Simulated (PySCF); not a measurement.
Intended: C₄H₁₀Zn, triplet, geometry from GFN2-xTB (such geometries of metal compounds can be far from the true shape) (a higher spin typed on purpose: for a closed-shell molecule this is an excited state), TPSS/3-21G in PySCF.

The PySCF input:
```python
from pyscf import gto, scf, dft

mol = gto.M(
    atom='''
Zn   -0.375290    0.182440    0.993395
C     1.699305   -0.685896   -0.025260
C     1.529896   -2.163251   -0.192809
H     2.435630   -0.408615    0.721425
H     1.831022   -0.146687   -0.953674
H     0.731118   -2.393109   -0.896374
H     1.310021   -2.648874    0.757997
H     2.448888   -2.617663   -0.584578
C    -1.180704    0.433940   -1.327150
C    -0.788867    1.802820   -1.787509
H    -2.249462    0.301486   -1.197624
H    -0.731815   -0.369875   -1.894863
H     0.293861    1.911292   -1.830951
H    -1.192446    2.573979   -1.131263
H    -1.175901    1.999190   -2.795566
''',
    basis='3-21g',
    charge=0,
    spin=2,
    verbose=4,
)

mf = dft.UKS(mol)
mf.xc = 'tpssx'
mf.kernel()
mf.analyze()
```

The log (banner, timings and long lists left out):

```
[INPUT] 11 H     -2.249462000000   0.301486000000  -1.197624000000 AA   -4.250867107616   0.569725970391  -2.263181360206 Bohr   0.0
[INPUT] 12 H     -0.731815000000  -0.369875000000  -1.894863000000 AA   -1.382929923849  -0.698962450324  -3.580772113572 Bohr   0.0
[INPUT] 13 H      0.293861000000   1.911292000000  -1.830951000000 AA    0.555316808691   3.611818424072  -3.459995937499 Bohr   0.0
[INPUT] 14 H     -1.192446000000   2.573979000000  -1.131263000000 AA   -2.253396358333   4.864115360382  -2.137777244854 Bohr   0.0
[INPUT] 15 H     -1.175901000000   1.999190000000  -2.795566000000 AA   -2.222130839602   3.777921570969  -5.282854103146 Bohr   0.0

nuclear repulsion = 295.433271853202
number of shells = 51
number of NR pGTOs = 144
number of NR cGTOs = 83
basis = 3-21g
ecp = {}

******** <class 'pyscf.dft.uks.UKS'> ********
method = UKS
initial guess = minao
damping factor = 0
level_shift factor = 0
DIIS = <class 'pyscf.scf.diis.CDIIS'>
diis_start_cycle = 1
diis_space = 8
diis_damp = 0
SCF conv_tol = 1e-09
SCF conv_tol_grad = None
SCF max_cycles = 50
direct_scf = True
direct_scf_tol = 1e-13
number electrons alpha = 33  beta = 31
XC library pyscf.dft.libxc version 7.1.2
    S. Lehtola, C. Steigemann, M. J. T. Oliveira, and M. A. L. Marques,  SoftwareX 7, 1–5 (2018)
XC functionals = tpssx
Traceback (most recent call last):
  File "input.py", line 29, in <module>
  File "<string>", line 2, in kernel
  File "site-packages/pyscf/scf/hf.py", line 2089, in scf
  File "site-packages/pyscf/dft/uks.py", line 184, in dump_flags
  File "site-packages/pyscf/dft/rks.py", line 367, in dump_flags
  File "site-packages/pyscf/dft/libxc.py", line 301, in xc_reference
  File "site-packages/pyscf/dft/libxc.py", line 1435, in _get_xc
  File "site-packages/pyscf/dft/libxc.py", line 1426, in _get_system_xc
  File "site-packages/pyscf/dft/libxc.py", line 1279, in __init__
  File "site-packages/pyscf/dft/libxc.py", line 686, in parse_xc
  File "site-packages/pyscf/dft/libxc.py", line 637, in parse_token
KeyError: "LibXCFunctional: name 'TPSSX' not found."
```

Question: Find the mistake and give the fix.

Answer: The functional is misspelt as tpssx. The program stops before any SCF cycle: `KeyError: "LibXCFunctional: name 'TPSSX' not found."`. Mend: type tpss.
```diff
 mf = dft.UKS(mol)
-mf.xc = 'tpssx'
+mf.xc = 'tpss'
 mf.kernel()
```
The mended run converges to -1927.99065 Eh.
